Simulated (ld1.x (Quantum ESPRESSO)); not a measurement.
Tm: ultrasoft pseudisation with PBEsol, scalar-relativistic reference atom.

```
Element                 : thulium
Generator               : ld1.x (Quantum ESPRESSO) 7.5
Type                    : ultrasoft
Functional              : PBEsol
Relativity              : scalar-relativistic
Frozen core             : [Kr] 4d10
Valence charge          : 23
Reference configuration : 4f13 5s2 5p6 5d0 6s2 6p0
Partial waves           : 5s (bound): rcut 1.85, rcutus 2.05 bohr; 6s (bound): rcut 1.85, rcutus 2.05 bohr; 5p (bound): rcut 2.05, rcutus 2.70 bohr; 6p (bound, empty): rcut 2.05, rcutus 2.70 bohr; 5d (bound, empty): rcut 2.20, rcutus 2.85 bohr; 5d channel at 0.8 Ry: rcut 2.20, rcutus 2.85 bohr; 4f (bound): rcut 1.00, rcutus 1.15 bohr; 4f channel at 1.2 Ry: rcut 1.00, rcutus 1.15 bohr
Local potential         : all-electron potential smoothed inside 1.00 bohr (lloc = -1)
Core correction         : none
Augmentation charge     : PSQ, inside the norm-conserving radii
```

All-electron outer shells of the reference configuration (PBEsol, scalar-relativistic, ld1.x):

| shell | level (eV) | outermost node (bohr) | outermost maximum (bohr) |
| --- | --- | --- | --- |
| 4p | -325.97 | 0.26 | 0.49 |
| 4d | -171.48 | 0.24 | 0.50 |
| 5s | -53.42 | 0.59 | 1.10 |
| 5p | -26.94 | 0.64 | 1.26 |
| 6s | -3.89 | 1.49 | 3.33 |
| 4f | -3.14 | – | 0.50 |
| 6p | -1.10 | 1.84 | 4.67 |
| 5d | -0.80 | 0.72 | 2.10 |

Task: What does a ghost test show?

Result: Ghost state, extra bound levels that the all-electron valence spectrum of the same l lacks: d at -24.4 eV (s, p not tested). A true bound ghost makes a file unfit for plane-wave use.

Task: Is the overlap operator S = 1 + Σ q|β⟩⟨β| positive definite (Bessel basis up to 400 Ry)?

Result: No: its lowest eigenvalue is -1.120, in the p channel, so the generalised eigenproblem breaks down once the basis is large enough.

Task: Tests: 4f13 5s2 5p6 5d0 6s1 6p0; 4f13 5s2 5p6 5d0 6s0 6p0; 4f12 5s2 5p6 5d0 6s0 6p0; 4f14 5s2 5p6 5d0 6s0 6p0; 4f11 5s2 5p6 5d0 6s0 6p0; 4f13 5s2 5p6 5d0.5 6s1.5 6p0; 4f13 5s2 5p5 5d0 6s2 6p0. Which has the largest error in its energy relative to the reference configuration, and how large is it?

Result: 4f11 5s2 5p6 5d0 6s0 6p0, with -2740 meV (all-electron minus pseudo) on +91.03 eV.

Its overlap operator is not positive definite in a basis up to 400 Ry (lowest eigenvalue s -0.04, p -1.12), so the file is unfit for use: the generalised eigenproblem breaks down once the basis is large enough, and its test numbers describe a broken file.

The run behind this needed 2.5 s on one thread (processor not recorded).
